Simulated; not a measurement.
Program: an electronic-structure code. Geometries: PBE0-D4/def2-TZVP. ΔE: electronic, gas phase. CBS: MP2 limit from def2 TZ/QZ plus the TZ coupled-cluster correction, frozen cores. Functionals use def2-TZVPP. Each species was taken in one conformer, which may not be the lowest.

`O=C(O)C[SiH3]` + `B1O[SiH2]1` → `[SiH3][SiH]1BO1` + `CC(=O)O`  (formal exchange of groups at the Si–C bond)

| level | ΔE (kcal/mol) |
| --- | --- |
| ωB97M-V | -1.8 |
| SCS-MP2/def2-TZVPP | -1.4 |
| CCSD(T)/def2-TZVPP | -2.8 |
| HF/CBS(def2) | -1.7 |

Task: What does CCSD(T)/CBS give? (Best estimate.)

Result: The calculation gave: -3.0 kcal/mol. The listed levels differ from it by 1.2, 1.6, 0.2, 1.3 kcal/mol.

Largest T1 diagnostic among the species: 0.017.

From PBE to PBE0 (25 % exact exchange), in def2-TZVPP and without D4, ΔE moves by +1.1 kcal/mol.

CCSD(T)/CBS has its own doubt, a few kJ/mol and more with outer-core shells, so smaller differences from it don't rank the levels.

Wall times of runs on species here: PBE0-D4/def2-TZVP vibrational analysis (3 runs), 34 s to 1.8 min each. They ran on 2 threads of Arm Neoverse V1 or Arm Neoverse V2 (where recorded). Some shared hosts; development build.
